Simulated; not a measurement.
Reactions of `CCCOCF`.

Isolated molecules relaxed with PBE0-D4/def2-TZVP; ΔE leaves out vibrations. CCSD(T)/CBS adds triple-zeta CCSD(T) − MP2 to the extrapolated MP2 energy (def2 sets, frozen cores). This one scheme is used for every species. Triplets are unrestricted, without spin–orbit coupling. One conformer a species, not always the lowest.

Question: Order these by ΔE at CCSD(T)/CBS, lowest first. (Best estimate.)
A. `CCCOCF` + `C#N` → `N#CCOCF` + `CC`
B. `CCCOCF` → `CCOCF` + `[CH2]` (triplet)
C. `CCCOCF` + `CCCl` → `CCCCCCl` + `OCF`
D. `CCCOCF` + `N[SiH](O)F` → `N[SiH](F)OCF` + `CCCO`
E. `CCCOCF` + `C#CO` → `C#COCC` + `COCF`
F. `CCCOCF` + H₂ → `CCOCF` + CH₄

Answer: F (-17.0 kcal/mol), C (-8.5 kcal/mol), A (-0.5 kcal/mol), D (+4.7 kcal/mol), E (+8.6 kcal/mol), B (+103.2 kcal/mol).

Largest T1 diagnostic: 0.014, for `C#N`.

Wall times of runs on species here: PBE0-D4/def2-TZVP vibrational analysis (12 runs), 0.15 s to 2.4 min each. They ran on 2 to 4 threads of various AMD EPYC and Arm Neoverse processors (where recorded). Some shared hosts; development build.
